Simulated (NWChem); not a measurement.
|  | SMILES | formula | geometry optimised at |
|---|---|---|---|
| A | [CH3][Hf](=[S])[Cl] | CH3ClHfS | PBE-D3(BJ)/def2-SVP |
| B | C[SiH2]I | CH5ISi | PBE-D3(BJ)/def2-SVP |
| C | [Br][Sb]([F])[F] | SbBrF2 | PBE0/def2-SVP |
| D | [CH3][Au]<-[PH3] | CH6AuP | PBE0/def2-SVP |

**Question.** Rank by dipole moment, lowest first, as NWChem gives it at PBE/def2-SVP; def2 core potentials past Kr.

**Answer.** B (1.96 D), C (3.12 D), D (4.17 D), A (5.34 D)
